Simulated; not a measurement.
A structure drawn as `[CH3][AlH-]([CH3])[AsH3+]`, with this starting geometry:

```xyz
14

C    -0.600    0.713    1.654
Al   -0.095    0.564   -0.213
C    -1.456   -0.509   -1.135
As    2.024   -0.624   -0.373
H    -0.685   -0.255    2.176
H    -1.623    1.272    1.760
H     0.128    1.348    2.209
H    -0.027    1.974   -0.905
H    -2.469    0.000   -1.134
H    -1.177   -0.633   -2.247
H    -1.529   -1.511   -0.700
H     3.070    0.364   -1.091
H     1.883   -1.857   -1.106
H     2.555   -0.846    1.105
```

Charge 0, multiplicity 1.

Task: Does it keep its bonds when the program relaxes it at PBE-D4/def2-SVP and then PBE0-D4/def2-TZVP?

Result: Yes, every drawn bond is still there and no new one forms.

Task: Give the relaxed structure. (Estimate.)

Result: The calculation gave: 
Z-matrix (Å, degrees):
```
C
Al 1 1.971
H 1 1.094 2 112.8
H 1 1.096 2 109.7 3 -118.7
H 1 1.094 2 112.9 3 122.7
C 2 1.971 1 119.7 3 41.8
As 2 2.675 1 98.8 3 -63.8
H 2 1.605 1 118.1 3 -161.7
H 6 1.094 2 112.9 1 -164.6
H 6 1.096 2 109.7 1 76.7
H 6 1.095 2 112.7 1 -42.0
H 7 1.509 2 119.1 1 -178.2
H 7 1.511 2 122.7 1 60.8
H 7 1.509 2 119.3 1 -60.4
```
All modes are real.

Atoms count as bonded under 1.1 times the sum of their covalent radii (H–H under 0.85 Å, pairs among N, O and F under 1.55 Å), and a drawn bond as lost past 1.3 times.

Wall times of runs on this molecule (14 atoms): PBE0-D4/def2-SVP single point, 1.2 s; PBE0-D4/def2-TZVP relaxation, 96 s; PBE0-D4/def2-TZVP vibrational analysis, 2.3 min. They ran on 4 threads of Intel Xeon 6975P-C. The hosts were shared, and the program was a development build.
